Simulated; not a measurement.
A set of 12 reactions (redistribution), with CCSD(T)/CBS values in kJ/mol:

```json
{"reaction": "`N[Si](O)(F)Cl` + `[OH][Al]([Br])[O][SiH3]` → `O[Si](F)(Cl)O[SiH3]` + `[NH2][Al]([OH])[Br]`", "ΔE": "9.5"}
{"reaction": "`N#C[Si](Cl)(Cl)C#N` + `[F][GaH][F]` → `N#C[Si](F)(Cl)Cl` + `N#[C][GaH][F]`", "ΔE": "-73.3"}
{"reaction": "`B[O][AlH][BH2]` + `[SiH3][Al]1[BH][SiH2]1` → `[BH2][AlH][SiH3]` + `B[O][Al]1[BH][SiH2]1`", "ΔE": "26.6"}
{"reaction": "`[CH3][SnH]([CH3])[OH]` + `[F][Ge]([F])([F])[Br]` → `[CH3][SnH]([OH])[Br]` + `[CH3][Ge]([F])([F])[F]`", "ΔE": "-86.8"}
{"reaction": "`[CH3][GeH]([NH2])[Cl]` + `SB(S)Cl` → `[CH3][GeH]([NH2])[SH]` + `SB(Cl)Cl`", "ΔE": "31.0"}
{"reaction": "`CO[SiH](O)O[SiH3]` + `O[SiH](Cl)CCl` → `CO[SiH](O)O[SiH2]O` + `ClC[SiH2]Cl`", "ΔE": "-10.3"}
{"reaction": "`BN[SiH2]C` + `O[SiH2]O[Si](O)(O)O` → `BO[Si](O)(O)O` + `C[SiH2]N[SiH2]O`", "ΔE": "68.3"}
{"reaction": "`[OH][Ga]([SH])[SiH2]F` + `BCBF` → `[OH][Ga]([F])[SH]` + `BCB[SiH2]F`", "ΔE": "96.6"}
{"reaction": "`FC1([SeH])C[SiH2]1` + `[SiH3]C1=NCO1` → `[SeH]C1=NCO1` + `FC1([SiH3])C[SiH2]1`", "ΔE": "-0.1"}
{"reaction": "`[Cl][Ga]([Cl])[Br]` + `CO[SiH](O)S` → `[OH][Ga]([Cl])[Br]` + `CO[SiH](S)Cl`", "ΔE": "58.3"}
{"reaction": "`BrB1CN1` + `BCC[SiH2]Cl` → `Cl[SiH2]B1CN1` + `BCCBr`", "ΔE": "116.3"}
{"reaction": "`O[Si]1(F)[AlH][SiH2]1` + `C[C](=N)[GeH3]` → `F[SiH]1[AlH][SiH2]1` + `C[C](=N)[GeH2][OH]`", "ΔE": "63.1"}
```

Isolated molecules relaxed with PBE0-D4/def2-TZVP; ΔE leaves out vibrations. CCSD(T)/CBS adds triple-zeta CCSD(T) − MP2 to the extrapolated MP2 energy (def2 sets, frozen cores). This one scheme is used for every species. Functionals use def2-TZVPP. B3LYP here is the variant with VWN-RPA as its local correlation; programs differ in this. Elements past krypton have def2 core potentials. For Br, Ga, Ge, Se, Sn outer-core shells are correlated without core-valence functions, which leaves a few kJ/mol of doubt a bond. Scalar relativity is left out up to krypton. One conformer a species, not always the lowest. Close contacts that the SMILES don't draw, and that count in the energies: H···Al 1.90 Å in `[SiH3][Al]1[BH][SiH2]1`; H···Al 1.94 Å in `B[O][Al]1[BH][SiH2]1`; H···Al 1.96 Å in `O[Si]1(F)[AlH][SiH2]1`; H···Al 1.93 Å in `F[SiH]1[AlH][SiH2]1`.

**Question.** Give the mean, mean absolute and largest difference (level minus CCSD(T)/CBS, kJ/mol) for: PBE-D4, PBE0-D4, ωB97X-V, B2PLYP, r2SCAN, PBE0, B3LYP, HF/def2-TZVPP, MP2/def2-TZVPP, SCS-MP2/def2-TZVPP, CCSD(T)/def2-TZVPP, MP2/def2-QZVPP, SCS-MP2/def2-QZVPP, CCSD/CBS(def2). (Estimate.)

**Answer.** The calculation gave: 
```tsv
level	mean	mean absolute	largest
PBE-D4	0.4	4.2	13.3
PBE0-D4	0.6	2.2	-6.5
ωB97X-V	-0.2	1.9	-3.7
B2PLYP	0.8	1.6	4.7
r2SCAN	0.5	2.0	-7.6
PBE0	0.4	2.3	-5.9
B3LYP	0.8	2.4	5.3
HF/def2-TZVPP	0.0	4.8	18.8
MP2/def2-TZVPP	1.2	3.4	8.8
SCS-MP2/def2-TZVPP	0.6	2.8	8.4
CCSD(T)/def2-TZVPP	0.3	1.9	9.4
MP2/def2-QZVPP	1.0	2.6	8.7
SCS-MP2/def2-QZVPP	0.4	2.2	-5.3
CCSD/CBS(def2)	-0.1	1.1	-3.0
```

The largest T1 diagnostic in the set is 0.016, for `[SiH3][Al]1[BH][SiH2]1` (customary mark 0.02).

CCSD(T)/CBS is a level of theory with its own doubt, and the functionals carry their triple-zeta basis error, so these figures describe this set and don't rank the functionals.

Wall-clock times of runs on species here (4 to 15 atoms): PBE-D4/def2-TZVPP single point (48 runs), 0.65 to 6.5 s each on 2 to 4 threads, plus one NVIDIA H100 GPU for 5 of the runs; PBE0-D4/def2-TZVPP single point (48 runs), 0.65 to 8 s each on 2 to 4 threads, plus one NVIDIA H100 GPU for 5 of the runs; MP2/def2-QZVPP single point (45 runs), 2.7 to 50 s each on 2 to 4 threads, plus one NVIDIA H100 GPU for 6 of the runs; CCSD(T)/def2-QZVPP single point (3 runs), 12 to 33 s each on 2 to 4 threads, plus one NVIDIA H100 GPU for 2 of the runs; CCSD(T)/def2-TZVPP single point (48 runs), 3.1 s to 11 min each on 2 to 4 threads, plus one NVIDIA H100 GPU for 8 of the runs; PBE0-D4/def2-TZVP vibrational analysis (34 runs), 9 s to 8.7 min each on 2 to 4 threads, plus one NVIDIA H100 GPU for one of the runs. They ran on various AMD EPYC, Arm Neoverse and Intel Xeon processors (where recorded). Some hosts and some GPUs were shared, so the times are rough. The program was a development build.
